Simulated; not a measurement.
Isolated molecules relaxed with PBE0-D4/def2-TZVP; ΔE leaves out vibrations. CCSD(T)/CBS is the MP2 limit (def2-TZVPP, def2-QZVPP) plus CCSD(T) − MP2 in def2-TZVPP, frozen cores. This one scheme is used for every species. Functionals use def2-TZVPP. Scalar relativity is left out up to krypton. Each species was taken in one conformer, which may not be the lowest.

`C[CH2][Zn][Cl]` + `F[SiH3]` → `[F][Zn][Cl]` + `CC[SiH3]`  (redistribution)

| level | ΔE (kJ/mol) |
| --- | --- |
| CAM-B3LYP-D4 | 58.4 |
| r2SCAN0 | 57.1 |
| CAM-B3LYP | 60.0 |
| HF/def2-QZVPP | 45.2 |

Task: What does CCSD(T)/CBS give? (Estimate.)

Result: The calculation gave: +52.4 kJ/mol. The listed levels differ from it by 6.0, 4.7, 7.6, -7.2 kJ/mol.

Largest T1 diagnostic among the species: 0.016.

Leaving LDA and LC-ωPBE aside and taking each functional with its dispersion term where it has one, the values, not all of them listed here, spread over 12.1 kJ/mol, from revPBE-D4 to B2PLYP. LDA lies +4.8 kJ/mol from PBE without D4. In def2-TZVPP, CCSD(T) changes the Hartree–Fock value by +7.2 kJ/mol (the triples alone add +1.3 kJ/mol) and MP2 by +14.0 kJ/mol.

Wall-clock times of runs on species here (3 to 11 atoms): revPBE-D4/def2-TZVPP single point (4 runs), 0.5 to 2.1 s each; PBE0-D4/def2-TZVP vibrational analysis (4 runs), 7.5 s to 1.7 min each. They ran on 2 to 4 threads of Arm Neoverse V1 or Arm Neoverse V2 (where recorded). Some hosts were shared with other jobs. The program was a development build.
